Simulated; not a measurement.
Trial structure: ReCl3, multiplicity 3.

```xyz
4

Re    -0.0286    -0.0115    -0.0191
Cl     2.5353    -0.0140     0.0297
Cl    -1.2890     2.2541     0.0029
Cl    -1.2177    -2.2287    -0.0135
```
Charge 0, spin multiplicity 3.

What does the optimisation end at, by PBE0/def2-TZVP with def2 ECPs, unrestricted as run?

After 7 energy evaluations the energy has fallen by 55.9 kcal/mol and the intended bonds are there, in a shape that is trigonal planar. The end point (D3h): minimum.

Final geometry:
```xyz
4

Re     0.0000    -0.0001    -0.0002
Cl     2.1830     0.0104     0.0200
Cl    -1.1006     1.8854    -0.0027
Cl    -1.0824    -1.8958    -0.0171
```

At this level the state lies 9.54 kcal/mol above the end found at multiplicity 5. At the end point <S²> = 2.01. Spin–orbit coupling is left out, which matters for heavy atoms. Bonds are judged by distance (1.2 times the sum of covalent radii, 1.32 for bridging hydrogen, 1.5 where pieces are held stiffly; atoms across a flat four-ring of two O, N, S or halogen bridges, and doubly bridged s-block atoms, are not joined).
